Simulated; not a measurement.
F7+, configuration [He] (the NIST ground configuration).

Method: Dirac Kohn-Sham, PBE, spin-unpolarised, spherical densities, point nucleus; computed with a radial shooting solver on a logarithmic mesh with Libxc functionals.

Energy parts (eV):
| part | energy |
|---|---|
| total | -2054.728 |
| kinetic | 2057.781 |
| electron-nucleus | -4260.864 |
| Hartree | 293.785 |
| exchange-correlation | -145.430 |

Orbitals (lengths in bohr, moments of r in powers of bohr):
\begin{tabular}{lrrr}
orbital & occ. & eigenvalue (eV) & <r^2> \\ \hline
1s1/2 & 2 & -900.5231 & 0.04084 \\
\end{tabular}

The highest occupied level is 1s1/2 at -900.52 eV. The density falls to 0.001 e/bohr^3 at r = 0.76 bohr. For comparison, the ionisation energy in NIST's Atomic Spectra Database is 953.90 eV (theoretical). In exact Kohn-Sham theory the highest level is minus the ionisation energy, but local and semilocal functionals leave it too shallow, through self-interaction and a potential that decays too fast; potentials with the right tail come closer. Summed over all electrons, <r^2> = 0.08168 bohr^2, which gives a Langevin (diamagnetic) susceptibility term of -0.0647 x 10^-6 cm^3/mol.

Time and hardware: the calculation behind this took 0.02 s of wall time on one thread (processor not recorded).
